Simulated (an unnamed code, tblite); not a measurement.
Cost and result up the ladder for (KMe)2 ring (C₂H₆K₂) (10 atoms). Charge 0, multiplicity 1. Geometry: B3LYP-D4/def2-SVP.

```xyz
10

K     0.456    0.520    1.575
C     1.631   -1.550    0.083
K    -0.462   -0.525   -1.571
C    -1.631    1.549   -0.083
H     1.477   -2.166    1.004
H     2.596   -1.020    0.276
H     1.925   -2.316   -0.670
H    -2.596    1.025   -0.296
H    -1.462    2.176   -0.993
H    -1.934    2.307    0.675
```

The unnamed code on 2 threads of Arm Neoverse V1 on a shared host; xTB runs through tblite. Times are rough, summed over both states, and most runs start from the orbitals of an earlier one. PBE0-D4/def2-TZVP serves as the yardstick here, not as an exact answer. The other state is a triplet.

The xTB rows come from tblite.

xTB has no spin-polarisation term.

```csv
level,functions,wall time,vertical triplet (eV),difference from PBE0-D4/def2-TZVP (eV)
GFN2-xTB,22,-,1.73,-0.91
GFN1-xTB,28,-,3.12,0.48
PBE-D4/def2-TZVP,164,9.1 s,2.28,-0.36
PBE0-D4/def2-TZVP (with forces),164,16 s,2.64,0.00
r2SCAN-D4/def2-TZVP,164,23 s,2.49,-0.15
```
